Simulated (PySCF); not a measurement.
C3H4O3. Atoms are numbered in the order given.

```xyz
10

O     -2.4185     0.0383     0.0000
C     -1.2966    -0.3938     0.0000
C     -0.0501     0.4880     0.0000
O      0.8515     0.1097     1.0318
C      1.7532    -0.2751     0.0000
O      0.8515     0.1097    -1.0318
H     -1.0591    -1.4932     0.0000
H     -0.3287     1.5619     0.0000
H      2.6915     0.3153     0.0000
H      1.9809    -1.3598     0.0000
```

Geometry optimised at r2SCAN-D4/def2-SVP. The values are those of a single conformer.

These are TDA-ωB97X/def2-SVPD (PySCF) values and carry that method's errors.

Vertical excitations. Isolated molecule, no solvent. State labels are in the subgroup Cs.

Computed excitation energies, oscillator strengths and character:
```
state  symmetry  energy (eV)  λ (nm)      f                            main pairs
-----  --------  -----------  ------  -----  ------------------------------------
S1           A"         3.95     314  0.000      HOMO→LUMO 75 %, HOMO−1→LUMO 20 %
S2           A"         6.03     206  0.000      HOMO−1→LUMO 70 %, HOMO→LUMO 21 %
S3           A'         7.51     165  0.030                      HOMO−2→LUMO 87 %
S4           A'         7.94     156  0.003    HOMO−3→LUMO 75 %, HOMO→LUMO+1 17 %
S5           A"         8.00     155  0.000                      HOMO→LUMO+4 71 %
S6           A'         8.03     154  0.029    HOMO→LUMO+1 58 %, HOMO−3→LUMO 18 %
S7           A'         8.28     150  0.026    HOMO→LUMO+2 51 %, HOMO→LUMO+3 27 %
S8           A'         8.51     146  0.070    HOMO→LUMO+3 55 %, HOMO→LUMO+2 35 %
S9           A"         8.99     138  0.000    HOMO−5→LUMO 68 %, HOMO−7→LUMO 20 %
S10          A'         9.16     135  0.036  HOMO→LUMO+5 56 %, HOMO−1→LUMO+3 23 %
T1           A"         3.35     371      0      HOMO→LUMO 72 %, HOMO−1→LUMO 23 %
T2           A"         5.62     220      0      HOMO−1→LUMO 64 %, HOMO→LUMO 24 %
T3           A'         5.96     208      0    HOMO−4→LUMO 75 %, HOMO−2→LUMO 14 %
T4           A'         7.25     171      0                      HOMO−2→LUMO 74 %
```
Triplets are in the Tamm–Dancoff approximation.
